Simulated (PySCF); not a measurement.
C₆H₆O, SMILES C#CCC1=CCO1.

Geometry optimised at B3LYP-D3(BJ)/def2-SVP. This is a generated structure with no PubChem entry under its InChIKey; it may be hypothetical. The values are those of a single conformer.

Method: SMD-M06-2X/6-31G* in PySCF.

Solvation free energies are E(SMD) − E(gas) at the gas-phase geometry, for 1 M in both phases. In vacuum the dipole moment is 1.47 D.

Computed solvation free energies in water, benzene, methanol:
| solvent | ΔG(solv) (kcal/mol) | its non-electrostatic (CDS) part | dipole (D) |
|---|---|---|---|
| water | -4.4 | 4.6 | 2.18 |
| benzene | -5.5 | -2.3 | 1.67 |
| methanol | -6.8 | 2.0 | 2.16 |
